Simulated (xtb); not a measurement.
xtb job for Al(H)3(HOMe) (CH7AlO), SMILES OC.[AlH3] (of its parts, which are bonded in the computed structure), neutral, multiplicity 1, GFN2-xTB. 

```
$ xtb mol.xyz --gfn 2 --sp --chrg 0 --uhf 0 --json
$ cat mol.xyz
10

Al     1.18916402     0.24476935     0.34254781
H      1.64352950    -1.23989685     0.08954375
H      1.68078646     1.38894545    -0.63097413
H      0.77920596     0.60466081     1.81795303
C     -1.56505757    -0.64393259    -0.11521654
O     -0.49704394     0.21712123    -0.47705013
H     -2.42673689    -0.07274131     0.23448837
H     -1.18696620    -1.26100131     0.69744880
H     -1.85242997    -1.28288458    -0.95195041
H     -0.72982434     0.80754200    -1.20193082
```

Log of the run:

```
[banner left out]
          |                Calculation Setup                |
           -------------------------------------------------



           -------------------------------------------------
          |                 G F N 2 - x T B                 |
           -------------------------------------------------

        Reference                      10.1021/acs.jctc.8b01176
      * Hamiltonian:
        H0-scaling (s, p, d)           1.850000    2.230000    2.230000
        zeta-weighting                 0.500000
      * Dispersion:
        s8                             2.700000
        a1                             0.520000
        a2                             5.000000
        s9                             5.000000
      * Repulsion:
        kExp                           1.500000    1.000000
        rExp                           1.000000
      * Coulomb:
        alpha                          2.000000
        third order                    shell-resolved
        anisotropic                    true
        a3                             3.000000
        a5                             4.000000
        cn-shift                       1.200000
        cn-exp                         4.000000
        max-rad                        5.000000


          ...................................................
          :                      SETUP                      :
          :.................................................:
          :  # basis functions                  25          :
          :  # atomic orbitals                  24          :
          :  # shells                           14          :
          :  # electrons                        20          :
          :  max. iterations                   250          :
          :  Hamiltonian                  GFN2-xTB          :
          :  restarted?                      false          :
          :  GBSA solvation                  false          :
          :  PC potential                    false          :
          :  electronic temp.          300.0000000     K    :
          :  accuracy                    1.0000000          :
          :  -> integral cutoff          0.2500000E+02      :
          :  -> integral neglect         0.1000000E-07      :
          :  -> SCF convergence          0.1000000E-05 Eh   :
          :  -> wf. convergence          0.1000000E-03 e    :
          :  Broyden damping             0.4000000          :
          :  net charge                          0          :
          :  unpaired electrons                  0          :
          ...................................................

 iter      E             dE          RMSdq      gap      omega  full diag
   1    -10.8391100 -0.108391E+02  0.119E+01    5.68       0.0  T
   2    -10.9404467 -0.101337E+00  0.122E+01    5.60       1.0  T
   3    -10.9476831 -0.723641E-02  0.105E+01    5.69       1.0  T
   4    -10.9561098 -0.842676E-02  0.145E+00    6.12       1.0  T
   5    -10.9572481 -0.113826E-02  0.626E-01    6.26       1.0  T
   6    -10.9583019 -0.105382E-02  0.126E-01    6.20       1.0  T
   7    -10.9583093 -0.739740E-05  0.445E-02    6.18       1.0  T
   8    -10.9583124 -0.313914E-05  0.169E-02    6.18       1.9  T
   9    -10.9583126 -0.105020E-06  0.396E-03    6.18       8.0  T
  10    -10.9583126 -0.481418E-07  0.397E-04    6.19      79.6  T
  11    -10.9583126 -0.267461E-09  0.133E-04    6.19     237.1  T

   *** convergence criteria satisfied after 11 iterations ***

         #    Occupation            Energy/Eh            Energy/eV
      -------------------------------------------------------------
         1        2.0000           -0.7648196             -20.8118
       ...           ...                  ...                  ...
         4        2.0000           -0.5933803             -16.1467
         5        2.0000           -0.5930944             -16.1389
         6        2.0000           -0.5160188             -14.0416
         7        2.0000           -0.4927348             -13.4080
         8        2.0000           -0.4626853             -12.5903
         9        2.0000           -0.3750020             -10.2043
        10        2.0000           -0.3735909             -10.1659 (HOMO)
        11                         -0.1462950              -3.9809 (LUMO)
        12                         -0.1367376              -3.7208
        13                         -0.1341152              -3.6495
        14                         -0.0680181              -1.8509
        15                         -0.0333679              -0.9080
       ...                                ...                  ...
        24                          0.9118657              24.8131
      -------------------------------------------------------------
                  HL-Gap            0.2272960 Eh            6.1850 eV
             Fermi-level           -0.2599429 Eh           -7.0734 eV

 SCC (total)                   0 d,  0 h,  0 min,  0.006 sec
 SCC setup                      ...        0 min,  0.000 sec (  1.702%)
 Dispersion                     ...        0 min,  0.000 sec (  0.773%)
 classical contributions        ...        0 min,  0.000 sec (  0.364%)
 integral evaluation            ...        0 min,  0.001 sec ( 13.227%)
 iterations                     ...        0 min,  0.003 sec ( 53.226%)
 molecular gradient             ...        0 min,  0.002 sec ( 27.785%)
 printout                       ...        0 min,  0.000 sec (  2.651%)

         :::::::::::::::::::::::::::::::::::::::::::::::::::::
         ::                     SUMMARY                     ::
         :::::::::::::::::::::::::::::::::::::::::::::::::::::
         :: total energy             -10.866256899429 Eh    ::
         :: gradient norm              0.000186471627 Eh/a0 ::
         :: HOMO-LUMO gap              6.185038046346 eV    ::
         ::.................................................::
         :: SCC energy               -10.958310179419 Eh    ::
         :: -> isotropic ES            0.049849342778 Eh    ::
         :: -> anisotropic ES          0.014438584393 Eh    ::
         :: -> anisotropic XC         -0.005135858694 Eh    ::
         :: -> dispersion             -0.004747279418 Eh    ::
         :: repulsion energy           0.092053279990 Eh    ::
         :: add. restraining           0.000000000000 Eh    ::
         :: total charge               0.000000000000 e     ::
         :::::::::::::::::::::::::::::::::::::::::::::::::::::

           -------------------------------------------------
          |                Property Printout                |
           -------------------------------------------------

    * Orbital Energies and Occupations

         #    Occupation            Energy/Eh            Energy/eV
      -------------------------------------------------------------
         1        2.0000           -0.7648196             -20.8118
         2        2.0000           -0.6840709             -18.6145
         3        2.0000           -0.6393091             -17.3965
         4        2.0000           -0.5933803             -16.1467
         5        2.0000           -0.5930944             -16.1389
         6        2.0000           -0.5160188             -14.0416
         7        2.0000           -0.4927348             -13.4080
         8        2.0000           -0.4626853             -12.5903
         9        2.0000           -0.3750020             -10.2043
        10        2.0000           -0.3735909             -10.1659 (HOMO)
        11                         -0.1462950              -3.9809 (LUMO)
        12                         -0.1367376              -3.7208
        13                         -0.1341152              -3.6495
Note: The following floating-point exceptions are signalling: IEEE_UNDERFLOW_FLAG IEEE_DENORMAL
normal termination of xtb
        14                         -0.0680181              -1.8509
        15                         -0.0333679              -0.9080
        16                         -0.0268300              -0.7301
        17                          0.0887881               2.4160
        18                          0.1349508               3.6722
        19                          0.1671357               4.5480
        20                          0.2060019               5.6056
        21                          0.2845491               7.7430
       ...                                ...                  ...
        24                          0.9118657              24.8131
      -------------------------------------------------------------
                  HL-Gap            0.2272960 Eh            6.1850 eV
             Fermi-level           -0.2599429 Eh           -7.0734 eV

     #   Z          covCN         q      C6AA      α(0)
     1  13 Al       3.378     0.345    93.899    19.746
     2   1 H        0.875    -0.212    11.836     5.387
     3   1 H        0.873    -0.226    13.063     5.659
     4   1 H        0.875    -0.212    11.831     5.385
     5   6 C        3.654     0.014    20.639     6.523
     6   8 O        2.378    -0.267    18.398     5.793
     7   1 H        0.924     0.065     2.136     2.286
     8   1 H        0.925     0.099     1.792     2.093
     9   1 H        0.924     0.065     2.137     2.286
    10   1 H        0.806     0.329     0.640     1.257

 Mol. C6AA /au·bohr⁶  :       1131.699353
 Mol. C8AA /au·bohr⁸  :      35966.328278
 Mol. α(0) /au        :         56.415000


Wiberg/Mayer (AO) data.
largest (>0.10) Wiberg bond orders for each atom

 ---------------------------------------------------------------------------
     #   Z sym  total        # sym  WBO       # sym  WBO       # sym  WBO
 ---------------------------------------------------------------------------
     1  13 Al   3.228 --     4 H    0.884     2 H    0.884     3 H    0.869
                             6 O    0.557
     2   1 H    0.955 --     1 Al   0.884
     3   1 H    0.949 --     1 Al   0.869
     4   1 H    0.955 --     1 Al   0.884
     5   6 C    3.908 --     9 H    0.981     7 H    0.981     8 H    0.976
                             6 O    0.946
     6   8 O    2.404 --     5 C    0.946    10 H    0.863     1 Al   0.557
     7   1 H    0.996 --     5 C    0.981
     8   1 H    0.990 --     5 C    0.976
     9   1 H    0.996 --     5 C    0.981
    10   1 H    0.892 --     6 O    0.863
 ---------------------------------------------------------------------------

Topologies differ in total number of bonds
Writing topology from bond orders to xtbtopo.mol

molecular dipole:
                 x           y           z       tot (Debye)
 q only:       -1.911      -0.208      -0.739
   full:       -2.026      -0.099      -0.909       5.649
molecular quadrupole (traceless):
                xx          xy          yy          xz          yz          zz
 q only:        1.167       0.376      -0.901       1.457      -1.509      -0.265
  q+dip:       -0.479      -1.141      -0.508       1.700      -1.612       0.987
   full:        3.720       0.118      -2.856       3.931      -1.583      -0.864


           -------------------------------------------------
          | TOTAL ENERGY              -10.866256899429 Eh   |
          | GRADIENT NORM               0.000186471627 Eh/α |
          | HOMO-LUMO GAP               6.185038046346 eV   |
           -------------------------------------------------

------------------------------------------------------------------------
------------------------------------------------------------------------
 total:
 SCF:
```

Self-consistency was reached.

Cost: about 0.03 core-seconds (a rough figure).
